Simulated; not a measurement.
Initial-state core-level shifts of neutral radium when its valence configuration changes from [Rn] 7s2. All-electron calculation, scalar-relativistic Kohn-Sham, r2SCAN, spin-unpolarised, spherical densities, finite nucleus; meta-GGA in the generalised Kohn-Sham scheme; Fermi nuclear charge, rms radius 5.7211 fm. Program: a radial shooting solver on a logarithmic mesh with Libxc functionals. Shifts are changes of the shell-averaged eigenvalues in eV (positive: less bound); the change of the density at the nucleus, which sets a Mossbauer isomer shift, is in e/bohr^3, on a base of 4.846e+06.

[
 {"valence": "6d1 7s1", "2p": "+0.434", "4s": "+0.431", "5p": "+0.432", "6s": "+0.468", "density at nucleus": "-88.5"},
 {"valence": "6d2", "2p": "+0.641", "4s": "+0.637", "5p": "+0.640", "6s": "+0.714", "density at nucleus": "-165.9"},
 {"valence": "7s1.5 7p0.5", "2p": "-0.737", "4s": "-0.738", "5p": "-0.735", "6s": "-0.734", "density at nucleus": "-41.1"},
 {"valence": "6d0.5 7s1.5", "2p": "+0.257", "4s": "+0.256", "5p": "+0.256", "6s": "+0.272", "density at nucleus": "-47.4"},
 {"valence": "6d1.5 7s0.5", "2p": "+0.556", "4s": "+0.553", "5p": "+0.555", "6s": "+0.610", "density at nucleus": "-127.6"},
 {"valence": "7s1 7p1", "2p": "-1.417", "4s": "-1.419", "5p": "-1.412", "6s": "-1.405", "density at nucleus": "-79.0"},
 {"valence": "5f1 7s1", "2p": "-3.541", "4s": "-3.530", "5p": "-3.516", "6s": "-3.503", "density at nucleus": "-57.0"},
 {"valence": "7p2", "2p": "-2.682", "4s": "-2.686", "5p": "-2.672", "6s": "-2.645", "density at nucleus": "-154.9"},
 {"valence": "5f1 6d0.5 7s0.5", "2p": "-3.108", "4s": "-3.104", "5p": "-3.094", "6s": "-3.055", "density at nucleus": "-110.8"}
]

Run times: 10 timed runs behind this took 0.13 to 0.25 s of wall time each (median 0.14 s), on one thread (processor not recorded).
